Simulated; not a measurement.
Effect of the nuclear size on neutral bohrium, [Rn] 5f14 6d5 7s2. Calculated with a radial shooting solver on a logarithmic mesh with Libxc functionals: Dirac Kohn-Sham, exchange-only LDA, spin-unpolarised, spherical densities, finite nucleus; open shells are shared between the two j in proportion to 2j + 1; Fermi nuclear charge, rms radius 5.97 fm. The rms radius is varied about that value; shifts are against it.

| rms radius (fm) | total energy shift (eV) | density at nucleus (e/bohr^3) | 1s1/2 shift (meV) | 2s1/2 shift (meV) | 6s1/2 shift (meV) | 6p1/2 shift (meV) | 7s1/2 shift (meV) | 6d5/2 shift (meV) | 7p1/2 (empty) shift (meV) |
|---|---|---|---|---|---|---|---|---|---|
| 5.3461 | -318 | 2.447e+07 | -116000 | -23300 | -98.7 | -7.97 | -8.58 | 3.86 | 0.743 |
| 5.4417 | -270 | 2.411e+07 | -98600 | -19700 | -83.7 | -6.77 | -7.29 | 3.28 | 0.630 |
| 5.9733 | 0 | 2.234e+07 | 0.000 | 0.000 | 0.000 | 0.000 | 0.000 | 0.000 | 0.000 |
| 6.4332 | 237 | 2.102e+07 | 86600 | 17300 | 73.5 | 5.99 | 6.39 | -2.88 | -0.552 |
| 6.6602 | 355 | 2.042e+07 | 130000 | 26000 | 110 | 9.00 | 9.57 | -4.31 | -0.827 |

Slopes of the eigenvalues against <r^2> in GHz/fm^2, as finite differences over the two radii next to the reference (eigenvalue slopes, not the field-shift constants of lines): 1s1/2 3800000, 2s1/2 761000, 6s1/2 3230, 6p1/2 262, 7s1/2 281, 6d5/2 -126, 7p1/2 (empty) -24.3.

Cost: 5 timed runs behind this took 0.25 to 0.26 s of wall time each (median 0.25 s), on one thread (processor not recorded).
